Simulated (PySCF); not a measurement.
Level of theory: PBE-D3(BJ)/def2-TZVP // PBE0-D3(BJ)/def2-TZVP (PySCF). All species are isolated molecules in the gas phase. One relaxed conformer stands for a flexible species; it need not be the lowest. 

Reference species (SMILES): `[H]/N=C\CC` (C–C–C–N torsion 122°) (neutral, multiplicity 1).

```
Quantity     Value
--------  --------
LUMO      -1.17 eV
```

Changed species: `C(CN)=C`.

### Question
Predict the effect on the LUMO.

### Answer
the LUMO increases by 0.52 eV, to -0.65 eV.
